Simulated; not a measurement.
CH$_{4}$Cl$_{2}$Ge, SMILES `[CH3][GeH]([Cl])[Cl]`. Total charge 0; spin multiplicity 1.

```json
{"atom": "C1", "x (Å)": "1.0245", "y (Å)": "0.1704", "z (Å)": "-0.3440"}
{"atom": "Ge2", "x (Å)": "-0.7564", "y (Å)": "-0.2979", "z (Å)": "0.2363"}
{"atom": "Cl3", "x (Å)": "-2.1817", "y (Å)": "0.7299", "z (Å)": "-1.0005"}
{"atom": "Cl4", "x (Å)": "-1.0345", "y (Å)": "0.3977", "z (Å)": "2.2503"}
{"atom": "H5", "x (Å)": "1.7587", "y (Å)": "-0.3185", "z (Å)": "0.2971"}
{"atom": "H6", "x (Å)": "1.1688", "y (Å)": "-0.1486", "z (Å)": "-1.3768"}
{"atom": "H7", "x (Å)": "1.1477", "y (Å)": "1.2511", "z (Å)": "-0.2777"}
{"atom": "H8", "x (Å)": "-1.1271", "y (Å)": "-1.7841", "z (Å)": "0.2153"}
```

(1) What are the harmonic wavenumbers in cm⁻¹ at PBE0-D4/def2-TZVP (finite differences of forces, unscaled)? (An estimate is asked.)

(2) Is this a minimum?

(3) Give the ideal-gas thermochemistry at 298.15 K and 1 bar (rigid rotor, harmonic oscillator; point group Cs, symmetry number 1).

(4) And at 400, 500, 600, 800 and 1000 K?

## Answers

(1) The program gave: 127, 144, 160, 182, 417, 430, 625, 658, 704, 823, 857, 1267, 1444, 1448, 2180, 3069, 3167, 3173.

(2) Yes, all 18 modes are real.

(3) Zero-point energy 124.9 kJ/mol; H(298) − E = 144.4 kJ/mol; entropy 346.1 J/(mol·K), of which translation 172.1, rotation 116.0, vibration 57.9; G(298) − E = 41.2 kJ/mol.

(4) 
| T (K) | H − E (kJ/mol) | S (J/mol/K) | G − E (kJ/mol) |
| --- | --- | --- | --- |
| 400 | 154.8 | 375.9 | 4.4 |
| 500 | 166.1 | 401.1 | -34.4 |
| 600 | 178.4 | 423.4 | -75.7 |
| 800 | 205.0 | 461.6 | -164.3 |
| 1000 | 233.7 | 493.6 | -259.9 |

Wall-clock times of runs on this molecule (8 atoms): PBE0-D4/def2-TZVP relaxation, 5.5 s; PBE0-D4/def2-TZVP vibrational analysis, 40 s. They ran on 4 threads of AMD EPYC 9R45. The hosts were shared, so the times are rough. The program was a development build.
